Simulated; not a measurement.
`O[SiH2]C[AsH2]` + `C[Si]Cl` → `C[SiH2]C[AsH2]` + `O[Si]Cl`  (redistribution)

Gas-phase electronic energies from the program, PBE0-D4/def2-TZVP geometries. CCSD(T)/CBS adds triple-zeta CCSD(T) − MP2 to the extrapolated MP2 energy (def2 sets, frozen cores). This one scheme is used for every species. Functionals use def2-TZVPP. B3LYP here is the variant with VWN-RPA as its local correlation; programs differ in this. For As outer-core shells are correlated without core-valence functions, which leaves a few kJ/mol of doubt a bond. Scalar relativity is left out up to krypton. One conformer a species, not always the lowest.

| level | ΔE (kJ/mol) | difference from CCSD(T)/CBS |
| --- | --- | --- |
| PBE-D4 | -61.5 | -5.5 |
| r2SCAN-D4 | -59.7 | -3.7 |
| PBE0-D4 | -59.3 | -3.3 |
| B3LYP-D4 | -60.8 | -4.8 |
| ωB97X-V | -60.4 | -4.4 |
| ωB97M-V | -61.5 | -5.5 |
| B2PLYP | -59.1 | -3.1 |
| PBE | -60.2 | -4.2 |
| r2SCAN | -59.2 | -3.2 |
| PBE0 | -58.1 | -2.1 |
| B3LYP | -58.9 | -2.9 |
| HF/def2-TZVPP | -52.4 | 3.6 |
| MP2/def2-TZVPP | -59.5 | -3.5 |
| SCS-MP2/def2-TZVPP | -58.1 | -2.1 |
| CCSD/def2-TZVPP | -56.1 | -0.1 |
| CCSD(T)/def2-TZVPP | -57.2 | -1.2 |
| HF/def2-QZVPP | -52.0 | 4.0 |
| MP2/def2-QZVPP | -58.6 | -2.6 |
| SCS-MP2/def2-QZVPP | -57.2 | -1.2 |
| HF/CBS(def2) | -51.9 | 4.1 |
| MP2/CBS(def2) | -58.2 | -2.2 |
| CCSD/CBS(def2) | -54.8 | 1.2 |
| CCSD(T)/CBS | -56.0 | 0 |

Largest T1 diagnostic among the species: 0.014.

In def2-TZVPP, CCSD(T) changes the Hartree–Fock value by −4.8 kJ/mol (the triples alone add −1.1 kJ/mol) and MP2 changes it by −7.0 kJ/mol.

CCSD(T)/CBS has its own doubt, a few kJ/mol and more with outer-core shells, so smaller differences from it don't rank the levels.

Wall-clock times of runs on species here (4 to 13 atoms): PBE-D4/def2-TZVPP single point (4 runs), 1 to 3.7 s each on 2 to 4 threads; B97M-V/def2-TZVPP single point (2 runs), 2.8 to 10 s each on 2 threads; MP2/def2-QZVPP single point (3 runs), 19 to 28 s each on 2 to 4 threads; CCSD(T)/def2-TZVPP single point (4 runs), 4.7 s to 4 min each on 2 to 4 threads. The processor was Arm Neoverse V2 (where recorded). Some hosts were shared, and the program was a development build.
